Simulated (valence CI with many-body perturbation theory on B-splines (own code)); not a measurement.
Which ion has this spectrum?

A relativistic CI+MBPT calculation for an atom or ion with 33 electrons gives these levels (eV):

| J | Parity | E | g |
| --- | --- | --- | --- |
| 3/2 | odd | 0.00 | 1.34 |
| 3/2 | even | 208.81 | 0.78 |
| 3/2 | odd | 249.95 | 1.46 |
| 5/2 | odd | 256.91 | 1.19 |
| 1/2 | odd | 265.93 | 0.65 |
| 5/2 | even | 271.60 | 1.20 |
| 5/2 | even | 389.94 | 1.47 |
| 1/2 | even | 409.84 | 2.05 |
| 3/2 | even | 411.82 | 1.18 |
| 5/2 | even | 457.40 | 0.96 |
| 3/2 | even | 458.43 | 0.90 |
| 1/2 | even | 458.51 | 0.19 |
| 7/2 | even | 464.69 | 1.02 |
| 5/2 | even | 483.89 | 1.16 |

The energies are calculated, and their last digits are not significant.

(1) Which is it?
A. Th57+
B. U59+
C. Ac56+
D. Ra55+

Answers

(1) C. Ac56+, ground level (4s^2 4p1/2^2 4p3/2) J=3/2.

Time and hardware: the calculation behind this took 3.7 min of wall time on one thread of Arm Neoverse V1. The host was shared, so the time is rough.
